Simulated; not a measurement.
Species: neutral chromium. Configuration: [Ar] 3d5 4s0.5 4p0.5 (fractional occupations, a model configuration).

Calculated with a radial shooting solver on a logarithmic mesh with Libxc functionals: non-relativistic Kohn-Sham, TPSS, spin-polarised, spherical densities, point nucleus; open shells are filled with parallel spins first; meta-GGA in the generalised Kohn-Sham scheme.

Energy parts (eV):
total: -28420.444
kinetic: 28396.906
electron-nucleus: -67529.650
Hartree: 12039.624
exchange-correlation: -1327.324

Orbitals (lengths in bohr, moments of r in powers of bohr; <r^-3> diverges for s and p1/2):
orbital  occ.  eigenvalue (eV)     <r^2>   <1/r>  <r^-3>
1s up       1        -5846.481  0.005518   23.53       -
1s down     1        -5846.485  0.005518   23.53       -
2s up       1        -660.4749    0.1033   4.981       -
2s down     1        -658.9175    0.1030   4.989       -
2p up       3        -559.8391   0.08390   4.920   350.0
2p down     3        -558.5943   0.08352   4.928   351.1
3s up       1         -75.0025    0.9582   1.543       -
3s down     1         -70.4432    0.9604   1.540       -
3p up       3         -47.1332     1.113   1.414   40.96
3p down     3         -42.5173     1.123   1.409   40.62
3d up       5          -4.4531     2.900  0.9881   2.912
4s up     0.5          -4.7592     12.77  0.3911       -
4p up     0.5          -1.4620     28.95  0.2669   1.287

The highest occupied level is 4p up at -1.462 eV. The density falls to 0.001 e/bohr^3 at r = 4.45 bohr. Summed over all electrons, <r^2> = 44.70 bohr^2, which gives a Langevin (diamagnetic) susceptibility term of -35.4 x 10^-6 cm^3/mol. The electron density at the nucleus is 9322 e/bohr^3. Virial ratio -V/T = 2.00083. Spin moment in Bohr magnetons: 6. The spin density at the nucleus is 0.713 e/bohr^3 (1s 0.000, 2s -1.241, 3s 0.267, 4s 1.687), a Fermi contact field of 37.4 T.

Cost: the calculation behind this took 0.14 s of wall time on one thread (processor not recorded).
